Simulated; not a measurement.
Mulliken charges of `[CH2][Si](O)(F)F` radical from r2SCAN/def2-TZVPP (PBE0-D4/def2-TZVP geometry).

```
atom   x (Å)   y (Å)   z (Å)  charge (e)
  C1  -0.873   1.066  -0.156      -0.319
 Si2   0.339  -0.281  -0.224       0.917
  O3   0.397  -1.002   1.224      -0.402
  F4  -0.021  -1.335  -1.357      -0.312
  F5   1.778   0.248  -0.641      -0.312
  H6  -1.432   1.290   0.745       0.112
  H7  -1.086   1.700  -1.010       0.105
  H8   0.989  -1.743   1.363       0.211
```

Question: By hand: the dipole of these point charges (1 e Å = 4.8032 D).

Answer: Σ q r = (-0.184, 0.099, 0.241) e Å, of length 0.319 e Å = 1.53 D.

Question: How does the dipole of the full density compare? (Best estimate.)

Answer: the program gave: (-0.099, 0.019, 0.204) e Å, 1.09 D; the point charges give 1.40 times that, at 17° from its direction.

Point charges leave out the atoms' own dipoles, such as those of lone pairs, and Mulliken's split depends on the basis, so the two needn't agree.

Wall-clock times of runs on this molecule (8 atoms): PBE0-D4/def2-TZVPP single point, 3.2 s; PBE0-D4/def2-TZVP vibrational analysis, 86 s; PBE0-D4/def2-TZVP relaxation, 2.5 min. They ran on 4 threads of Arm Neoverse V2. The hosts were shared, so the times are rough. The program was a development build.
